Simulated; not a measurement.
Input:
A basis named .json is the Basis Set Exchange file of that set.

Input:
```yaml
crystal:
  periodic: [false, false, false]
  atoms:
    - {symbol: Ta, position_ang: [-0.00000000, -0.00000000, -0.13492245]}
    - {symbol: C, position_ang: [0.00000000, 0.00000000, 1.64155649]}
basis:
  gaussian:
    orbitals: def2-TZVPPD.json
    fitting: {mean_field: def2-universal-jkfit, correlation: def2-TZVPPD-RIFIT.json}
magnetization: {spin_polarized: true, initial_magnetization: 3}
correlation: {method: mp2, electrons: outside_noble_gas}
```

Which total energy does the run end on?

-94.27051 Eh (RI-MP2/def2-TZVPPD). The basis has 96 functions.

The spin state was set by rule; other spins were not relaxed.

The determinant is spin-contaminated: <S^2> is 4.33 against 3.75 for a pure state.
